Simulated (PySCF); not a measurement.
Ligands exchanged one at a time, B H-OH. Isolated molecules, 0 K electronic values unless said otherwise. One relaxed conformer stands for each flexible species; it need not be the lowest. Strings in code marks are SMILES.

The T1 excitation (TDA) from two functionals at the same geometries (PBE0-D4/def2-TZVP), both in PySCF: PBE-D3(BJ)/def2-TZVP and PBE0-D4/def2-TZVP. Excitations are Tamm–Dancoff values on a coarser integration grid. The basis has no diffuse functions, so Rydberg states are missing or too high.

```tsv
species	PBE-D3(BJ)/def2-TZVP (eV)	PBE0-D4/def2-TZVP (eV)
1 of 3 H replaced by OH	5.49	5.78
2 of 3 H replaced by OH	7.24	7.78
3 of 3 H replaced by OH (`OB(O)O`)	6.61	7.60
```

Over these rows, drawn at random from the members with no instability flagged (it was tested for open shells, ions and some series alone), PBE minus PBE0-D4: mean -0.61 eV, from -0.99 eV to -0.29 eV.
